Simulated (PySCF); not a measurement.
Compound: Ni(CS)2(CO)2, C₄NiO₂S₂ (singlet state).
SMILES: `[O+]#[C-]->[Ni](<-[C-]#[O+])(<-[C-]#[S+])<-[C-]#[S+]`

Method used: TDDFT wB97X-D/def2-SVPD, vertical, gas phase, core orbitals frozen in the response in PySCF 2.14.0, density-fitted response routines. Isolated species at its PBE0-D3(BJ)/def2-SVP geometry, gas phase.

Q: Predict the UV-vis stick spectrum at this level.

A: 

| state | E (eV) | λ (nm) | f | \|μ\| (D) | main configurations (H = HOMO, L = LUMO) |
| --- | --- | --- | --- | --- | --- |
| S1 | 3.35 | 370.5 | 0.0001 | 0.07 | H-2→L (44%), H-1→L+1 (37%), H→L+2 (9%) |
| S2 | 3.41 | 363.4 | 0.0000 | 0.02 | H→L+1 (66%), H-1→L+2 (18%) |
| S3 | 3.54 | 350.1 | 0.0094 | 0.84 | H→L (80%), H-2→L+2 (12%) |
| S4 | 3.62 | 342.1 | 0.0004 | 0.16 | H-1→L (65%), H-2→L+1 (27%) |
| S5 | 3.70 | 334.9 | 0.0056 | 0.63 | H-1→L+1 (36%), H-2→L (25%), H→L+1 (14%) |
| S6 | 3.73 | 332.5 | 0.0017 | 0.34 | H-1→L+2 (57%), H-1→L+1 (16%), H-2→L (12%) |
| S7 | 3.82 | 324.2 | 0.0008 | 0.23 | H→L+2 (74%), H-2→L (14%), H-1→L+2 (8%) |
| S8 | 3.84 | 322.6 | 0.0000 | 0.04 | H-2→L+3 (82%), H-3→L (12%) |
| S9 | 3.90 | 317.9 | 0.0015 | 0.32 | H-2→L+2 (42%), H-1→L+3 (39%), H→L+3 (8%) |
| S10 | 3.94 | 314.3 | 0.012 | 0.88 | H→L+3 (62%), H-2→L+1 (18%), H-1→L+3 (9%) |
| S11 | 4.52 | 274.5 | 0.039 | 1.51 | H-2→L+1 (28%), H-4→L (25%), H→L+3 (14%) |
| S12 | 4.59 | 270.1 | 0.176 | 3.18 | H-2→L+2 (27%), H→L+4 (23%), H-3→L+1 (16%) |
| S13 | 4.75 | 260.8 | 0.044 | 1.56 | H→L+4 (56%), H-3→L+1 (12%), H-1→L+3 (9%) |
| S14 | 4.79 | 258.8 | 0.0002 | 0.10 | H-4→L+1 (68%), H-3→L (14%) |
| S15 | 4.80 | 258.3 | 0.0003 | 0.12 | H-3→L (52%), H-4→L+1 (16%), H-4→L+2 (9%) |

Triplets, Tamm–Dancoff:

```
state  E (eV)  λ (nm)  main configurations (H = HOMO, L = LUMO)
   T1    2.86   434.0                H-1→L (42%), H-2→L+1 (36%)
   T2    3.04   407.8                                 H→L (87%)
   T3    3.12   396.8   H-1→L+1 (34%), H→L+1 (30%), H-2→L (20%)
   T4    3.13   395.9                H-2→L+1 (44%), H-1→L (38%)
```

The lowest singlet comes at 371 nm (323 kJ/mol) in the ultraviolet; it is dark (f under 0.0005); its leading configuration is HOMO-2→LUMO (44%). The most intense listed level is S12 at 4.59 eV (270 nm, f = 0.176), 1.24 eV above S1. S14/S15 lie within about 0.01 eV of each other. For S1 the Löwdin share of nickel is 55% in HOMO-2 and at most 18% in LUMO. Of the 15 states listed, 4 reach f = 0.01 and 6 stay under 0.0005. Weighted by f, the mean energy of these states is 4.52 eV. Orbital energies (eV): HOMO-3 -10.55, HOMO-2 -9.13, HOMO-1 -9.03, HOMO -8.97, LUMO -0.44, LUMO+1 -0.42, LUMO+2 -0.39. No computed singlet lies in the visible range (380 to 750 nm); the lowest, at 371 nm, stands 0.08 eV above its violet end (3.26 eV); a Tamm–Dancoff triplet lies at 434 nm, without intensity as long as spin–orbit coupling is left out. Orbitals of the list HOMO-3 to LUMO+2 that lie within 0.01 eV of each other are written together with a slash and their weights summed (≥ marks a lower bound); for degenerate orbitals outside that list single weights are arbitrary. Only the lowest 15 singlets were computed, as vertical energies without vibronic structure.

Time: 2.4 min of wall time (grids of density and orbitals included); peak memory 1.0 GiB. Hardware: one thread of an Arm Neoverse N1, shared host with 64 logical CPUs at a one-minute load of 61.
